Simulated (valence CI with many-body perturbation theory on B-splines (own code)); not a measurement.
## Cf XLIX: M1 decay

Level of theory: valence CI with perturbative core correlation (CI+MBPT): four valence electrons over a frozen Dirac-Fock core [Kr] 4d10, a basis of 7 s, 7 p, 7 d, 7 f, 4 g, 2 h functions for each j, with the one-electron correlation potential Σ1 (screened to all orders), the two-electron term Σ2, the three-electron term Σ3, Breit, model QED; selected single and double excitations, second order for the rest, scaled by the run's own slope (own B-spline code, finite nucleus).

The last digits are not significant, and no measured levels were compared; by estimate large intervals hold to a few tenths of a per cent, small ones and those within an open d or f shell to about a per cent. The list stops below the first excitations out of the core.

Lines 51 to 100 of 120 in falling wavelength, among levels below 2199100 cm⁻¹, chosen from the decays that carry over 1 % of a level's rate. Wavelengths and rates use the calculated energies. Weak lines are less certain than strong ones. Lines between different terms over intervals too small for the method are left out, as are lines whose strength nearly cancels. Where a level lies close to another of its J and parity, the split of strength between their lines is uncertain.

Levels are named by their leading jj configuration (3d3/2^4 stands for four electrons in 3d with j = 3/2), which in mixed levels can hold well under half, so a name can repeat and another be missing. Letters in brackets count levels of one name in rising energy.

```csv
λ vac (Å),Upper,Lower,Type,A (s⁻¹),Branch %
710.5,(4f5/2^2 4f7/2^2) J=4 [a],(4f5/2^3 4f7/2) J=3 [b],M1,4.07e+03,2.2
709.8,(4f5/2^2 4f7/2^2) J=3 [a],(4f5/2^3 4f7/2) J=2 [b],M1,8.03e+03,6.0
701.8,(4f5/2^3 4f7/2) J=2 [a],(4f5/2^4) J=2,M1,3.94e+04,99.8
696.7,(4f5/2^2 4f7/2^2) J=7 [a],(4f5/2^3 4f7/2) J=6 [a],M1,5.77e+04,62.3
693.2,(4f5/2^2 4f7/2^2) J=4 [b],(4f5/2^3 4f7/2) J=5 [b],M1,8.10e+03,9.7
685.1,(4f5/2^2 4f7/2^2) J=8 [a],(4f5/2^3 4f7/2) J=7,M1,2.56e+04,31.8
672.9,(4f5/2^2 4f7/2^2) J=2 [a],(4f5/2^3 4f7/2) J=3 [b],M1,2.78e+04,18.8
672.8,(4f5/2^3 4f7/2) J=3 [b],(4f5/2^4) J=2,M1,8.86e+04,93.5
666.3,(4f5/2^2 4f7/2^2) J=1 [a],(4f5/2^3 4f7/2) J=2 [b],M1,4.79e+04,48.4
665.9,(4f5/2^2 4f7/2^2) J=4 [a],(4f5/2^3 4f7/2) J=3 [a],M1,3.98e+04,21.2
662.7,(4f5/2^2 4f7/2^2) J=5 [b],(4f5/2^3 4f7/2) J=5 [b],M1,3.31e+04,49.8
660.7,(4f5/2^2 4f7/2^2) J=3 [a],(4f5/2^3 4f7/2) J=3 [b],M1,2.33e+03,1.8
651.9,(4f5/2^3 4f7/2) J=5 [c],(4f5/2^3 4f7/2) J=4 [a],M1,4.04e+03,28.1
650.6,(4f5/2^2 4f7/2^2) J=6 [b],(4f5/2^3 4f7/2) J=5 [b],M1,2.63e+04,49.1
645.7,(4f5/2^2 4f7/2^2) J=2 [b],(4f5/2^3 4f7/2) J=2 [b],M1,6.86e+04,59.3
634.9,(4f5/2^2 4f7/2^2) J=3 [a],(4f5/2^3 4f7/2) J=2 [a],M1,7.38e+04,55.4
633.3,(4f5/2^3 4f7/2) J=3 [c],(4f5/2^3 4f7/2) J=4 [a],M1,3.53e+02,3.0
632.8,(4f5/2^2 4f7/2^2) J=2 [a],(4f5/2^3 4f7/2) J=3 [a],M1,2.72e+04,18.4
628.4,(4f5/2^3 4f7/2) J=2 [b],(4f5/2^4) J=2,M1,1.52e+04,98.8
627.8,(4f5/2^3 4f7/2) J=4 [c],(4f5/2^3 4f7/2) J=5 [a],M1,3.18e+02,1.6
621.9,(4f5/2^2 4f7/2^2) J=3 [a],(4f5/2^3 4f7/2) J=3 [a],M1,4.26e+04,32.0
617.3,(4f5/2^2 4f7/2^2) J=6 [a],(4f5/2^3 4f7/2) J=5 [a],M1,1.26e+05,92.7
608.6,(4f5/2^3 4f7/2) J=4 [a],(4f5/2^4) J=4,M1,7.59e+04,99.6
604.7,(4f5/2^2 4f7/2^2) J=2 [b],(4f5/2^3 4f7/2) J=3 [b],M1,1.25e+04,10.8
600.7,(4f5/2^2 4f7/2^2) J=5 [a],(4f5/2^3 4f7/2) J=6 [a],M1,4.84e+03,3.6
591.4,(4f5/2^3 4f7/2) J=6 [b],(4f5/2^3 4f7/2) J=5 [a],M1,3.57e+04,81.9
583.1,(4f5/2^2 4f7/2^2) J=2 [b],(4f5/2^3 4f7/2) J=2 [a],M1,3.29e+04,28.5
582.4,(4f5/2^2 4f7/2^2) J=2 [a],(4f5/2^3 4f7/2) J=1 [a],M1,9.12e+04,61.7
579.3,(4f5/2^2 4f7/2^2) J=2 [c],(4f5/2^3 4f7/2) J=2 [b],M1,1.04e+04,7.2
578.6,(4f5/2^2 4f7/2^2) J=9,(4f5/2^3 4f7/2) J=8,M1,6.31e+04,99.6
575.5,(4f5/2^2 4f7/2^2) J=4 [b],(4f5/2^3 4f7/2) J=3 [b],M1,2.30e+04,27.5
573.6,(4f5/2^2 4f7/2^2) J=4 [a],(4f5/2^3 4f7/2) J=4 [a],M1,1.06e+05,56.3
558.2,(4f5/2^2 4f7/2^2) J=5 [a],(4f5/2^3 4f7/2) J=4 [a],M1,8.26e+04,62.1
549.2,(4f5/2^2 4f7/2^2) J=8 [b],(4f5/2^3 4f7/2) J=7,M1,3.16e+04,96.7
546.2,(4f5/2^2 4f7/2^2) J=2 [c],(4f5/2^3 4f7/2) J=3 [b],M1,2.98e+04,20.7
546.2,(4f5/2^3 4f7/2) J=5 [c],(4f5/2^3 4f7/2) J=5 [a],M1,2.66e+03,18.6
545.9,(4f5/2^2 4f7/2^2) J=4 [b],(4f5/2^3 4f7/2) J=3 [a],M1,2.77e+04,33.0
544.5,(4f5/2^2 4f7/2^2) J=1 [a],(4f5/2^3 4f7/2) J=1 [a],M1,5.03e+04,50.9
543.5,(4f5/2^2 4f7/2^2) J=3 [b],(4f5/2^3 4f7/2) J=2 [b],M1,1.07e+04,18.7
540.7,(4f5/2^2 4f7/2^2) J=3 [a],(4f5/2^3 4f7/2) J=4 [a],M1,5.48e+03,4.1
530.5,(4f5/2^3 4f7/2) J=3 [a],(4f5/2^4) J=4,M1,2.64e+04,83.9
528.4,(4f5/2^2 4f7/2^2) J=2 [c],(4f5/2^3 4f7/2) J=2 [a],M1,4.44e+04,30.8
519.4,(4f5/2^2 4f7/2^2) J=2 [c],(4f5/2^3 4f7/2) J=3 [a],M1,3.95e+04,27.4
514.3,(4f5/2^2 4f7/2^2) J=3 [b],(4f5/2^3 4f7/2) J=3 [b],M1,9.47e+03,16.5
512.8,(4f5/2^2 4f7/2^2) J=6 [b],(4f5/2^3 4f7/2) J=7,M1,8.70e+02,1.6
509.3,(4f5/2^2 4f7/2^2) J=4 [c],(4f5/2^3 4f7/2) J=3 [b],M1,1.05e+05,80.4
505.3,(4f5/2^3 4f7/2) J=3 [b],(4f5/2^4) J=4,M1,6.07e+03,6.4
500.8,(4f5/2^2 4f7/2^2) J=7 [b],(4f5/2^3 4f7/2) J=8,M1,2.09e+04,46.5
498.5,(4f5/2^2 4f7/2^2) J=3 [b],(4f5/2^3 4f7/2) J=2 [a],M1,1.24e+04,21.6
496.8,(4f5/2^2 4f7/2^2) J=5 [b],(4f5/2^3 4f7/2) J=6 [a],M1,2.65e+04,39.8
```

Time and hardware: the calculation behind this took 2.8 min on one thread of Intel Xeon at 2.3 GHz. The host was shared with other jobs.
